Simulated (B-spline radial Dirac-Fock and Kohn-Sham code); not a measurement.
# X-ray scattering factor of Rn⁷³⁺

System: the Rn⁷³⁺ ion in the configuration [Ne] 3s2 3p1.

Method: Dirac-Fock orbitals of the configuration average with a finite nucleus. Computed with a radial atomic solver. f₀ is the Fourier transform of the spherical electron density, S the Waller-Hartree incoherent function, and s = sin θ/λ. The electron scattering factor follows from the Mott-Bethe formula f_e = 0.023934 Å⁻¹·(Z − f₀)/s².

```csv
s (Å⁻¹),f₀,S,f_e (Å)
0,13.000,0.000,–
0.05,12.998,0.003,698.892
0.1,12.992,0.012,174.738
0.15,12.982,0.027,77.672
0.2,12.967,0.047,43.699
0.25,12.949,0.074,27.974
0.3,12.927,0.106,19.433
0.35,12.900,0.144,14.282
0.4,12.870,0.187,10.939
0.45,12.836,0.236,8.647
0.5,12.799,0.289,7.008
0.6,12.712,0.411,4.872
0.7,12.611,0.550,3.585
0.8,12.497,0.706,2.749
0.9,12.370,0.876,2.176
1,12.232,1.057,1.766
1.1,12.082,1.248,1.462
1.2,11.924,1.448,1.231
1.4,11.581,1.861,0.909
1.6,11.211,2.281,0.699
1.8,10.824,2.697,0.555
2,10.427,3.100,0.452
2.5,9.436,4.013,0.293
3,8.508,4.788,0.206
3.5,7.685,5.458,0.153
4,6.974,6.063,0.118
5,5.817,7.153,0.077
6,4.879,8.108,0.054
```

f₀ starts at the number of electrons, 13, and has fallen to half at s ≈ 4.41 Å⁻¹. The sum of ⟨r²⟩ over the electrons is 0.1111 bohr². For an ion f_e diverges as s goes to zero, because of the net charge.
